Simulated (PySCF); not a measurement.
A species of formula C2H9F3SSi3 has this rotational fingerprint, computed with PBE0/pcSseg-1 in PySCF (dipole) on a GFN2-xTB geometry, gas phase:

- Rotational constants: A = 1205, B = 596.7, C = 586.2 MHz
- Dipole components: |μa| = 1.90 D, |μb| = 0.12 D, |μc| = 0.40 D
- Inertial defect: -404.25 u·Å²
- κ: -0.97

Question: Which candidate fits, each taken in the one conformer that was computed?
A. `[F:1][C:2]([F:3])([F:4])[SiH2:5][CH2:6][S:7][SiH2:8][SiH3:9]` with C2–Si5–C6–S7 180°, Si5–C6–S7–Si8 180°, C6–S7–Si8–Si9 180°
B. `FC(F)(SC([SiH3])([SiH3])[SiH3])F`

Answer: B. It is FC(F)(F)SC([SiH3])([SiH3])[SiH3], a near-prolate asymmetric top, point group C1. The candidates at the same level (rigid rotor, commonest isotopes):

```tsv
SMILES	A (MHz)	B (MHz)	C (MHz)	μa (D)	μb (D)	μc (D)	Δ (u·Å²)	point group	rotor
FC(F)(F)[SiH2]CS[SiH2][SiH3]	2887	239.5	232.2	2.84	0.36	0.00	-108.51	Cs	near-prolate asymmetric top
FC(F)(F)SC([SiH3])([SiH3])[SiH3]	1205	596.7	586.2	1.90	0.12	0.40	-404.25	C1	near-prolate asymmetric top
```

`FC(F)(F)[SiH2]CS[SiH2][SiH3]` has A 140 % too high. No structure here is proved a minimum.

Cost: of two timed runs behind this (PBE0/pcSseg-1 NMR shielding; inputs of 18 atoms), the shorter took 1.7 min of wall time and the longer 1.8 min, on one thread of Arm Neoverse N1. The hosts were shared with other jobs.
